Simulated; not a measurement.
Compare A (`C/C(O)=N\[SiH3]`) with its isomer B (`N/C([SiH3])=C\O`).

Calculated with an electronic-structure code (gas phase, PBE0-D4/def2-TZVP geometries, no zero-point term in ΔE). CBS: MP2 limit from def2 TZ/QZ plus the TZ coupled-cluster correction, frozen cores. Double bonds are as drawn, so ΔE can hold a change between cis and trans. DFT in def2-TZVPP. B3LYP here is the variant with VWN-RPA as its local correlation; programs differ in this. One conformer a species, not always the lowest.

A:

```xyz
12

C    -1.201   -0.071    1.024
C     0.274    0.107    0.864
O     0.860    0.282    2.063
N     0.971    0.111   -0.185
Si    0.570   -0.079   -1.841
H    -1.623    0.806    1.519
H    -1.688   -0.217    0.063
H    -1.397   -0.930    1.670
H     1.805    0.390    1.884
H     1.003    1.138   -2.574
H    -0.885   -0.288   -2.112
H     1.310   -1.250   -2.376
```

B:

Z-matrix (Å, degrees):
```
Si
C 1 1.848
H 1 1.491 2 111.0
H 1 1.488 2 109.8 3 -120.9
H 1 1.491 2 111.0 3 118.3
C 2 1.343 1 122.7 3 120.9
N 2 1.446 1 123.1 3 -59.1
O 6 1.334 2 122.8 1 180.0
H 6 1.084 2 123.4 1 0.0
H 7 1.013 2 111.7 1 60.0
H 7 1.013 2 111.7 1 -60.0
H 8 0.979 6 103.8 2 -0.0
```

(1) Which isomer does CCSD(T)/CBS put lower? Give the gap. (Best estimate.)

(2) Give E(B) − E(A) in kcal/mol with CCSD(T)/def2-TZVPP, HF/def2-TZVPP, B3LYP, MP2/def2-TZVPP, B2PLYP, PBE-D4, CCSD/def2-TZVPP. (An estimate is asked.)

Largest T1 diagnostic: 0.013.

Results:

(1) The program gave: A, by 27.1 kcal/mol.

(2) Computed: CCSD(T)/def2-TZVPP 27.6, HF/def2-TZVPP 32.9, B3LYP 28.3, MP2/def2-TZVPP 28.5, B2PLYP 28.7, PBE-D4 25.4, CCSD/def2-TZVPP 28.2. None reverses the order clearly.

In def2-TZVPP, CCSD(T) changes the Hartree–Fock value by −5.3 kcal/mol (the triples alone add −0.6 kcal/mol) and MP2 changes it by −4.4 kcal/mol. From PBE to PBE0 (25 % exact exchange), in def2-TZVPP and without D4, E(B) − E(A) moves by +1.0 kcal/mol.

Wall-clock times of runs on species here (12 atoms): PBE-D4/def2-TZVPP single point (2 runs), 2.7 s each; PBE0-D4/def2-TZVPP single point (2 runs), 3.1 s each; PBE0-D4/def2-TZVP relaxation (2 runs), 29 s to 2.1 min each; CCSD(T)/def2-TZVPP single point (2 runs), 3.2 to 3.3 min each. They ran on 4 threads of Arm Neoverse V1. The hosts were shared, so the times are rough. The program was a development build.
